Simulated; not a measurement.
cyclo-(Me2SnCH2)2 (C6H16Sn2). Total charge 0; singlet. Geometry PBE-D4/def2-SVP; atoms count from 1.

Cartesian coordinates in Å:
```
Sn 0.523 -0.124 -1.480
C -0.381 0.887 -3.186
C 2.237 -1.327 -2.082
C 0.930 1.214 0.226
Sn -0.521 0.124 1.480
C -2.240 1.324 2.077
C 0.381 -0.883 3.189
C -0.927 -1.215 -0.225
H 0.355 1.567 -3.660
H -1.252 1.481 -2.849
H -0.720 0.145 -3.935
H 1.914 -2.136 -2.767
H 2.706 -1.782 -1.187
H 2.986 -0.696 -2.598
H 1.974 1.167 0.599
H 0.664 2.274 0.043
H -2.664 1.835 1.191
H -3.019 0.677 2.526
H -1.934 2.088 2.820
H 0.747 -0.137 3.923
H -0.362 -1.539 3.683
H 1.235 -1.500 2.850
H -0.659 -2.275 -0.042
H -1.971 -1.170 -0.597
```

In the def2 sets Sn takes a core potential; there is no spin–orbit coupling.

Q: Estimate the Mulliken populations from the PBE0/def2-TZVP orbitals of the program.

A: 
```
atom  charge (e)
 Sn1        0.94
  C2       -0.65
  C3       -0.65
  C4       -0.78
 Sn5        0.94
  C6       -0.65
  C7       -0.65
  C8       -0.78
  H9        0.14
 H10        0.14
 H11        0.14
 H12        0.14
 H13        0.14
 H14        0.14
 H15        0.14
 H16        0.14
 H17        0.14
 H18        0.14
 H19        0.14
 H20        0.14
 H21        0.14
 H22        0.14
 H23        0.14
 H24        0.14
```
Mulliken values depend strongly on the basis.

Q: And the Mayer bond orders between heavy atoms (over 0.3)?

A: Sn1–C2 0.87 (2.18 Å); Sn1–C3 0.87 (2.18 Å); Sn1–C4 0.84 (2.21 Å); Sn1–C8 0.84 (2.21 Å); C4–Sn5 0.84 (2.21 Å); Sn5–C6 0.87 (2.18 Å); Sn5–C7 0.87 (2.18 Å); Sn5–C8 0.84 (2.21 Å).
